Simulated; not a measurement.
All-electron atom: Cn I in [Rn] 5f14 6d10 7s2 (a chosen configuration; the ground configuration is not known). Method: scalar-relativistic Kohn-Sham, revPBE, spin-polarised, spherical densities, finite nucleus; Fermi nuclear charge, rms radius 6.07 fm (estimated from 0.836 A^(1/3) + 0.57 fm); computed with a radial shooting solver on a logarithmic mesh with Libxc functionals.

Unscreened Slater integrals over Kohn-Sham orbitals (eV). They are taken over the spin-up orbitals.

integral,value
"F0(6d,6d)",14.116
"F2(6d,6d)",7.3723
"F4(6d,6d)",4.8950
"F0(6d,7s)",11.362
"G2(6d,7s)",3.9986
"F0(6d,6p)",16.498
"F2(6d,6p)",7.9199
"G1(6d,6p)",8.7848
"G3(6d,6p)",5.5219
"F0(6d,5f)",17.935
"F2(6d,5f)",5.1567
"F4(6d,5f)",2.5304
"G1(6d,5f)",1.6680
"G3(6d,5f)",1.5184
"G5(6d,5f)",1.2318
"F0(7s,7s)",10.007
"F0(7s,6p)",12.311
"G1(7s,6p)",1.3384
"F0(7s,5f)",12.888
"G3(7s,5f)",0.49795
"F0(6p,6p)",20.975
"F2(6p,6p)",11.489
"F0(6p,5f)",24.636
"F2(6p,5f)",9.9324
"G2(6p,5f)",4.6828
"G4(6p,5f)",3.7589
"F0(5f,5f)",34.594
"F2(5f,5f)",17.669
"F4(5f,5f)",11.804
"F6(5f,5f)",8.7841

Run time: the run behind this took 0.42 s (wall time) on one thread (processor not recorded).
